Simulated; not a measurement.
Abridged output of a molecular run:

```
Functional definition: HF
2317 factors; integrals over basis functions are off by at most 1.0e-3 eV
mean field evaluation 1: about -214244.9238 eV, gradient 3.4e1 eV
mean field evaluation 2: about -214245.2837 eV, gradient 3.4e1 eV
mean field evaluation 4: about -214248.6161 eV, gradient 5.0e0 eV
mean field evaluation 8: about -214248.7020 eV, gradient 4.2e-1 eV
mean field evaluation 16: about -214248.7042 eV, gradient 1.3e-6 eV
mean field -214248.70416092 eV, -7873.4946549262 hartree, gradient 1.3e-6 eV, S^2 0.000000; 0 other end points of the search recorded, 0 dependent functions left out
39 core orbitals not correlated: weight in the atoms' cores, before any rotation towards them, 1.000 or more for the frozen orbitals, at most 0.000 for the correlated occupied ones
reference -214248.70416092 eV, -7873.4946549262 hartree; 37, 37 occupied and 298, 298 virtual orbitals, 2317 factors
second order -41.49300818 eV of doubles, -0.00000000 eV of singles
cycle   1  -41.68315495 eV  change   -1.9e-1 eV  update   1.4e-1
cycle   2  -42.74843078 eV  change    -1.1e0 eV  update   3.7e-2
cycle   3  -42.90786471 eV  change   -1.6e-1 eV  update   1.7e-2
cycle   4  -42.88530548 eV  change    2.3e-2 eV  update   3.9e-3
cycle   5  -42.88536110 eV  change   -5.6e-5 eV  update   1.8e-3
cycle   6  -42.88573909 eV  change   -3.8e-4 eV  update   5.3e-4
cycle   7  -42.88533120 eV  change    4.1e-4 eV  update   2.0e-4
cycle   8  -42.88535673 eV  change   -2.6e-5 eV  update   6.4e-5
perturbative correction -1.83206320 eV, -0.0673270806 hartree
Total energy: -214293.42158084 eV, -7875.1379897978 hartree
```

Its atoms:

```xyz
13

C     1.059    2.166   -2.063
Se   -0.599    1.127   -2.110
Ge   -0.198   -0.029   -0.138
Cl    1.686   -1.084   -0.240
Cl    0.130    1.346    1.499
Se   -1.930   -1.493    0.356
C    -1.137   -2.177    2.009
H     1.037    2.792   -2.954
H     1.917    1.499   -2.098
H     1.082    2.788   -1.171
H    -0.187   -2.660    1.793
H    -1.847   -2.907    2.393
H    -1.012   -1.367    2.724
```

Q: Which basis set was used?
A. def2-SVPD
B. def2-QZVPP
C. def2-TZVPP
D. def2-TZVPPD

A: C. It gives 374 functions.

Q: Write the keys of the input that set method, charge and spin (a neutral closed shell needs none for the last two).

A: 
```yaml
correlation: {method: ccsd_t}
```

Wall-clock times of runs on this molecule (13 atoms): CCSD(T)/def2-SVP single point, 4.2 s; CCSD(T)/def2-TZVPP single point, 23 s. They ran on one NVIDIA H100 GPU, with 4 threads of AMD EPYC 7R13. The hosts and some GPUs were shared, so the times are rough. The program was a development build.
